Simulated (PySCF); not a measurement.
The same groups moved round the core (styrene silyl+vinyl). All species are isolated molecules in the gas phase. One relaxed conformer stands for each flexible species; it need not be the lowest. Strings in code marks are SMILES.

The four lowest singlet excitations (Tamm–Dancoff). The numbers are results of PBE-D3(BJ)/def2-TZVP // B3LYP-D3(BJ)/def2-SVP (PySCF), not measurements. Excitations are Tamm–Dancoff values on a coarser integration grid. The basis has no diffuse functions, so Rydberg states are missing or too high.

| state | energy (eV) | wavelength (nm) | oscillator strength |
|---|---|---|---|
| S1 | 4.19 | 296 | 0.032 |
| S2 | 4.39 | 282 | 0.014 |
| S3 | 4.42 | 281 | 0.069 |
| S4 | 4.54 | 273 | 0.015 |

### Question
Which member gives these states?
A) `C=C/C=C/c1ccccc1[SiH3]` (C–C–C–C torsion 180°, C–C–C–C torsion -11°)
B) `C=C/C=C\c1ccc([SiH3])cc1` (C–C–C–C torsion 175°, C–C–C–C torsion 148°)
C) `C=CC(=C)c1ccc([SiH3])cc1` (C–C–C–C torsion -170°, C–C–C–C torsion -127°)
D) `C=C/C=C(/[SiH3])c1ccccc1` (C–C–C–C torsion -180°, Si–C–C–C torsion -89°)

### Answer
C, `C=CC(=C)c1ccc([SiH3])cc1` (C–C–C–C torsion -170°, C–C–C–C torsion -127°)
